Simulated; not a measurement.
Reactions of C$_{2}$H$_{7}$NSe, SMILES `CC(N)[SeH]`.

Isolated molecules relaxed with PBE0-D4/def2-TZVP; ΔE leaves out vibrations. CBS: MP2 limit from def2 TZ/QZ plus the TZ coupled-cluster correction, frozen cores. This one scheme is used for every species, atoms too. For atomizations the MP2-based limit and the directly extrapolated one differ by several kJ/mol either way, and by 10 to 25 for some Ge, Se and Sn compounds, so smaller differences from it don't rank the levels. Functionals use def2-TZVPP. No spin–orbit coupling; open shells (•) take unrestricted orbitals. Spin–orbit coupling would lower the free atoms: a little for C; clearly for Se. For Se outer-core shells are correlated without core-valence functions, so the limit isn't a true one: a few kJ/mol of doubt a bond, and 10 to 20 or more in all where bonds break to atoms. Scalar relativity is left out up to krypton. One conformer a species, not always the lowest.

| reaction | ωB97X-V (eV) | PBE-D4 (eV) | PBE0-D4 (eV) | CCSD/CBS(def2) (eV) | CCSD(T)/CBS(def2) (eV) |
| --- | --- | --- | --- | --- | --- |
| `CC(N)[SeH]` + `CCSS` → `CCSSC` + `NC[SeH]` | 0.11 | 0.06 | 0.08 | 0.13 | 0.12 |
| `CC(N)[SeH]` + H₂ → `CC[SeH]` + NH₃ | -0.92 | -0.87 | -0.93 | -0.99 | -0.94 |
| `CC(N)[SeH]` + `C=CCN` → `C=C([SeH])CN` + `CCN` | -0.16 | -0.23 | -0.21 | -0.13 | -0.15 |
| `CC(N)[SeH]` + `CBOC` → `COB(C)[SeH]` + `CCN` | -1.09 | -1.10 | -1.13 | -1.12 | -1.12 |
| `CC(N)[SeH]` → `C[Se]CN` | 0.00 | -0.07 | -0.03 | 0.02 | 0.01 |
| `CC(N)[SeH]` + CH₃OH → `COC(C)N` + H₂Se | -0.15 | -0.07 | -0.08 | -0.06 | -0.05 |
| `CC(N)[SeH]` → 2 C• + 7 H• + N• + Se• | 39.99 | 40.75 | 40.03 | 39.35 | 39.95 |

Largest T1 diagnostic: 0.012, for `CBOC`.

Wall-clock times of runs on species here (2 to 14 atoms): PBE-D4/def2-TZVPP single point (16 runs), 0.1 to 3.7 s each; wB97X-V/def2-TZVPP single point (16 runs), 0.15 to 12 s each; PBE0-D4/def2-TZVP relaxation (16 runs), 0.15 to 57 s each; PBE0-D4/def2-TZVP vibrational analysis (13 runs), 0.15 s to 3.1 min each. They ran on 2 to 4 threads of various AMD EPYC, Arm Neoverse and Intel Xeon processors (where recorded). Some hosts were shared, so the times are rough. The program was a development build.
